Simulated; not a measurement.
All-electron atom: the argon ion Ar12+ in 1s1 2s2 2p2 3p1 (not the ground configuration).

Calculated with a radial shooting solver on a logarithmic mesh with Libxc functionals: non-relativistic Kohn-Sham, PBE, spin-polarised, spherical densities, point nucleus; open shells are filled with parallel spins first.

Energy parts (Ry):
| part | energy |
|---|---|
| total | -608.96521 |
| kinetic | 608.69903 |
| electron-nucleus | -1288.51157 |
| Hartree | 98.99017 |
| exchange-correlation | -28.14283 |

Orbitals (lengths in bohr, moments of r in powers of bohr; <r^-3> diverges for s and p1/2):
orbital  occ.  eigenvalue (Ry)  <r^-3>      <r>     <r^2>
1s up       1        -283.6046       -  0.08416  0.009475
1s down     0        -275.3297       -  0.08488  0.009655
2s up       1        -55.24682       -   0.3623    0.1539
2s down     1        -53.73733       -   0.3673    0.1581
2p up       2        -52.55563   189.8   0.3102    0.1167
2p down     0        -50.58432   175.7   0.3180    0.1225
3p up       1        -20.37780   44.51   0.8526    0.8360
3p down     0        -19.53994   42.55   0.8637    0.8585

The highest occupied level is 3p up at -277.25 eV. The configuration is held as typed, so some empty levels lie below it. Virial ratio -V/T = 2.00044. The spin density at the nucleus is 1845 e/bohr^3 (1s 1839, 2s 6), a Fermi contact field of 9.67e+04 T. The density falls to 0.001 e/bohr^3 at r = 1.76 bohr. The electron density at the nucleus is 2216 e/bohr^3. Summed over all electrons, <r^2> = 1.391 bohr^2, which gives a Langevin (diamagnetic) susceptibility term of -1.1 x 10^-6 cm^3/mol.

Run on one thread of a shared host, so times are rough (Arm Neoverse N1): 0.1 s of CPU time, 0.1 s wall, 13 iterations on 2476 mesh points.
